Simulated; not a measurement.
Reactions of C3H6Si, SMILES `C#CC[SiH3]`.

Program: an electronic-structure code. Geometries: PBE0-D4/def2-TZVP. ΔE: electronic, gas phase. CCSD(T)/CBS is the MP2 limit (def2-TZVPP, def2-QZVPP) plus CCSD(T) − MP2 in def2-TZVPP, frozen cores. This one scheme is used for every species. Double bonds are as drawn, so ΔE can hold a change between cis and trans. Functionals use def2-TZVPP. For Ge outer-core shells are correlated without core-valence functions, which leaves a few kJ/mol of doubt a bond. Scalar relativity is left out up to krypton. Each species was taken in one conformer, which may not be the lowest.

| reaction | CCSD(T)/CBS(def2) (eV) |
| --- | --- |
| `C#CC[SiH3]` + `O[SiH3]` → `C#CO[SiH3]` + `C[SiH3]` | ? |
| `C#CC[SiH3]` + `BO` → `BOC[SiH3]` + `C#C` | 0.89 |
| `C#CC[SiH3]` + NH₃ → `N[SiH3]` + `C#CC` | ? |
| `C#CC[SiH3]` + `C/C=N\[SiH3]` → `C/C([SiH3])=N\[SiH3]` + `C#CC` | 0.12 |
| `C#CC[SiH3]` + `S[CH2][GeH3]` → `[SiH3]S[CH2][GeH3]` + `C#CC` | ? |
| `C#CC[SiH3]` + `OB1N[SiH2]1` → `[SiH3]OB1N[SiH2]1` + `C#CC` | -1.06 |
| `C#CC[SiH3]` + `C#CS` → `[SiH3]C#CS` + `C#CC` | -0.48 |
| `C#CC[SiH3]` + `O[Si](Cl)(Cl)Cl` → `[SiH3]O[Si](Cl)(Cl)Cl` + `C#CC` | -1.15 |
| `C#CC[SiH3]` + `[CH3][AlH][OH]` → `C#C[O][AlH][CH3]` + `C[SiH3]` | 0.61 |
| `C#CC[SiH3]` + H₂O → `C#CCO` + SiH₄ | 1.01 |

Problem. Fill in the missing values. (Best estimate.)

Solution. The calculation gave: `C#CC[SiH3]` + `O[SiH3]` → `C#CO[SiH3]` + `C[SiH3]`: +0.75 eV; `C#CC[SiH3]` + NH₃ → `N[SiH3]` + `C#CC`: -0.47 eV; `C#CC[SiH3]` + `S[CH2][GeH3]` → `[SiH3]S[CH2][GeH3]` + `C#CC`: -0.64 eV.

Largest T1 diagnostic: 0.014, for `BOC[SiH3]`.

Wall times of runs on species here (3 to 14 atoms): PBE0-D4/def2-TZVPP single point (25 runs), 0.2 to 6 s each on 2 to 4 threads, plus one NVIDIA H100 GPU for one of the runs; PBE0-D4/def2-TZVP vibrational analysis (22 runs), 0.8 s to 3.7 min each on 2 to 4 threads. They ran on various AMD EPYC, Arm Neoverse and Intel Xeon processors (where recorded). Some hosts and some GPUs were shared, so the times are rough. The program was a development build.
